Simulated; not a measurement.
One change: `[SiH3]N[SiH](Cl)Cl` becomes `CO[SiH](Cl)Cl`.

PBE0-D4/def2-TZVP geometries, multiplicity 1. Each molecule was computed in one conformer, which needn't be the lowest.

```csv
property,`[SiH3]N[SiH](Cl)Cl`
size of the dipole moment (ωB97M-V/def2-TZVPP) / D,1.73
HOMO energy (PBE0/def2-TZVPP) / eV,-8.15
size of the dipole moment (PBE/def2-TZVPP) / D,1.69
LUMO energy (ωB97M-V/def2-TZVPP) / eV,1.55
HOMO energy (ωB97M-V/def2-TZVPP) / eV,-10.43
HOMO–LUMO gap (PBE/def2-TZVPP) / eV,5.88
```

**Question.** Give the same properties after the change, and the shifts. (Best estimate.)

**Answer.** The program gave:
| property | `CO[SiH](Cl)Cl` | shift |
| --- | --- | --- |
| size of the dipole moment (ωB97M-V/def2-TZVPP) / D | 1.39 | -0.34 |
| HOMO energy (PBE0/def2-TZVPP) / eV | -8.89 | -0.74 |
| size of the dipole moment (PBE/def2-TZVPP) / D | 1.37 | -0.32 |
| LUMO energy (ωB97M-V/def2-TZVPP) / eV | 2.49 | 0.94 |
| HOMO energy (ωB97M-V/def2-TZVPP) / eV | -11.22 | -0.79 |
| HOMO–LUMO gap (PBE/def2-TZVPP) / eV | 6.98 | 1.10 |

With PBE0 the HOMO falls by 0.74 eV and the LUMO rises by 0.67 eV, so the gap widens by about 1.41 eV. PBE moves the HOMO by -0.55 eV and ωB97M-V by -0.79 eV. Dipoles are sizes alone; their direction can turn.

Positive LUMOs are unbound, so they and the gaps depend on the basis.

Wall-clock times of runs on species here (9 to 10 atoms): PBE0-D4/def2-TZVPP single point (2 runs), 3.3 to 4.6 s each; B97M-V/def2-TZVPP single point (2 runs), 10 to 11 s each; PBE0-D4/def2-TZVP relaxation (2 runs), 27 to 45 s each; PBE0-D4/def2-TZVP vibrational analysis (2 runs), 2.3 to 2.9 min each. They ran on 4 threads of Arm Neoverse V1. The hosts were shared, so the times are rough. The program was a development build.
